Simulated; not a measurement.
One change: `BCCO` becomes `OCCO[SiH3]`.

PBE0-D4/def2-TZVP geometries, multiplicity 1. Each molecule was computed in one conformer, which needn't be the lowest.

```csv
property,`BCCO`
HOMO energy (B3LYP/def2-TZVPP) / eV,-7.59
HOMO–LUMO gap (PBE0/def2-TZVPP) / eV,6.39
LUMO energy (PBE0/def2-TZVPP) / eV,-1.44
size of the dipole moment (B3LYP/def2-TZVPP) / D,1.45
HOMO–LUMO gap (B3LYP/def2-TZVPP) / eV,5.90
LUMO energy (PBE/def2-TZVPP) / eV,-2.47
```

Task: Give the same properties after the change, and the shifts. (Best estimate.)

Result: The calculation gave: 
| property | `OCCO[SiH3]` | shift |
| --- | --- | --- |
| HOMO energy (B3LYP/def2-TZVPP) / eV | -7.64 | -0.05 |
| HOMO–LUMO gap (PBE0/def2-TZVPP) / eV | 7.97 | 1.58 |
| LUMO energy (PBE0/def2-TZVPP) / eV | 0.10 | 1.54 |
| size of the dipole moment (B3LYP/def2-TZVPP) / D | 1.69 | 0.24 |
| HOMO–LUMO gap (B3LYP/def2-TZVPP) / eV | 7.51 | 1.61 |
| LUMO energy (PBE/def2-TZVPP) / eV | -0.78 | 1.69 |

With PBE0 the HOMO falls by 0.05 eV and the LUMO rises by 1.54 eV, so the gap widens by about 1.59 eV. PBE moves the HOMO by -0.04 eV and ωB97M-V by -0.07 eV. Dipoles are sizes alone; their direction can turn.

B3LYP here is the variant with VWN-RPA as its local correlation; programs differ in this.

Positive LUMOs are unbound, so they and the gaps depend on the basis.

Wall-clock times of runs on species here (11 to 13 atoms): PBE0-D4/def2-TZVPP single point (2 runs), 1.6 to 3.4 s each on 2 to 4 threads; PBE0-D4/def2-TZVP vibrational analysis, 74 s on 2 threads. They ran on Arm Neoverse V1 or Intel Xeon 6975P-C. The hosts were shared, so the times are rough. The program was a development build.
